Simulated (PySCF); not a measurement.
C10H9NS, SMILES Cc1ccsc1-c1cccnc1.

Geometry: PBE0-D3(BJ)/def2-SVP. One conformer was computed; it need not be the lowest.

Two levels are set side by side: TDA-PBE/def2-SVP (PySCF) and TDA-LC-ωPBE/def2-SVP (PySCF). Vertical, same geometry. The lowest singlet is HOMO−1→LUMO 51 %, HOMO→LUMO 44 % with PBE and HOMO→LUMO 38 %, HOMO−2→LUMO 36 %, HOMO−2→LUMO+2 8 %, HOMO−2→LUMO+1 8 % with the other functional; states are paired by order. Differences are taken from unrounded values.

```tsv
quantity	TDA-LC-ωPBE
lowest singlet excitation (eV)	5.13
lowest triplet excitation (TDA) (eV)	3.30
first bright state (f over 0.05) (eV)	5.13
its oscillator strength	0.15
```

Question: What does TDA-PBE give, and how far is it from TDA-LC-ωPBE? (An estimate is asked for; the answer gives what the named calculation found.)

Answer: 
| quantity | TDA-PBE | TDA-PBE minus TDA-LC-ωPBE |
|---|---|---|
| lowest singlet excitation (eV) | 3.73 | -1.39 |
| lowest triplet excitation (TDA) (eV) | 3.11 | -0.19 |
| first bright state (f over 0.05) (eV) | 4.31 | -0.82 |
| its oscillator strength | 0.14 | -0.02 |

Functionals without exact exchange tend to place singlet excitations lower, as here. Differences between two approximate levels are no errors against the true value.

Rough cost on one machine, each run with all the roots and properties that it gave: TDA-LC-ωPBE against TDA-PBE about 5 times.
